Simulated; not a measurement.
Ionisation ladder of einsteinium, from Es22+ to Es43+. Each ion is in the ground configuration listed by NIST, and IE = E(next ion) - E(this ion). Method: scalar-relativistic Kohn-Sham, PBE, spin-unpolarised, spherical densities, point nucleus; computed with a radial shooting solver on a logarithmic mesh with Libxc functionals.

species           configuration  E (hartree)  IE, Delta-SCF (eV)  -e(HOMO) (eV)  HOMO  <r> HOMO (bohr)  IE, NIST (eV)    kind  error (eV)
Es22+             [Xe] 4f14 5d9  -33667.1900              615.51         599.81    5d            0.693            606  theory        +9.5
Es23+             [Xe] 4f14 5d8  -33644.5703              648.07         632.19    5d            0.687            638  theory       +10.1
Es24+             [Xe] 4f14 5d7  -33620.7542              681.02         664.97    5d            0.681            672  theory        +9.0
Es25+             [Xe] 4f14 5d6  -33595.7273              714.34         698.13    5d            0.676            705  theory        +9.3
Es26+             [Xe] 4f14 5d5  -33569.4756              748.04         731.66    5d            0.670            738  theory       +10.0
Es27+             [Xe] 4f14 5d4  -33541.9856              782.09         765.56    5d            0.664            790  theory        -7.9
Es28+             [Xe] 4f14 5d3  -33513.2442              816.49         799.81    5d            0.659            824  theory        -7.5
Es29+             [Xe] 4f14 5d2  -33483.2386              851.23         834.40    5d            0.654            861  theory        -9.8
Es30+             [Xe] 4f14 5d1  -33451.9564              886.29         869.31    5d            0.649            895  theory        -8.7
Es31+                 [Xe] 4f14  -33419.3858              1085.8         1067.7    5p            0.598           1060  theory       +25.8
Es32+    [Kr] 4d10 4f14 5s2 5p5  -33379.4831              1124.1         1105.9    5p            0.594           1100  theory       +24.1
Es33+    [Kr] 4d10 4f14 5s2 5p4  -33338.1739              1162.6         1144.3    5p            0.591           1140  theory       +22.6
Es34+    [Kr] 4d10 4f14 5s2 5p3  -33295.4497              1201.3         1182.9    5p            0.587           1180  theory       +21.3
Es35+    [Kr] 4d10 4f14 5s2 5p2  -33251.3023              1240.3         1221.8    5p            0.584           1310  theory       -69.7
Es36+    [Kr] 4d10 4f14 5s2 5p1  -33205.7235              1279.5         1260.9    5p            0.580           1360  theory       -80.5
Es37+        [Kr] 4d10 4f14 5s2  -33158.7039              1498.2         1477.8    5s            0.530           1480  theory       +18.2
Es38+        [Kr] 4d10 4f14 5s1  -33103.6446              1541.5         1520.9    5s            0.528           1530  theory       +11.5
Es39+            [Kr] 4d10 4f14  -33046.9939              1834.3         1798.3    4f            0.296           1690  theory      +144.3
Es40+            [Kr] 4d10 4f13  -32979.5862              1908.3         1871.9    4f            0.293           1780  theory      +128.3
Es41+            [Kr] 4d10 4f12  -32909.4578              1983.4         1946.5    4f            0.291           1870  theory      +113.4
Es42+            [Kr] 4d10 4f11  -32836.5696              2059.5         2022.1    4f            0.288           1950  theory      +109.5
Es43+            [Kr] 4d10 4f10  -32760.8826              2136.8         2098.8    4f            0.285           2040  theory       +96.8

Reference values: NIST Atomic Spectra Database (exp. = measured, semi-emp. = semi-empirical, theory = theoretical value adopted there). The ionisation energy per charge of the ion left behind rises most, in proportion, at Es31+ ([Xe] 4f14), from 28.590 to 33.932 eV. Spin polarisation and multiplet splitting are left out, so open shells lie too high by an amount that depends on their filling. Spin-orbit splitting is averaged out at the scalar-relativistic level.

Beside tabulated values, note that spin-unpolarised runs miss the spin-polarisation part of the exchange energy of open shells, and scalar-relativistic runs lack spin-orbit coupling.

Time and hardware: 23 timed runs behind this took 0.12 to 0.17 s of wall time each (median 0.14 s), on one thread (processor not recorded).
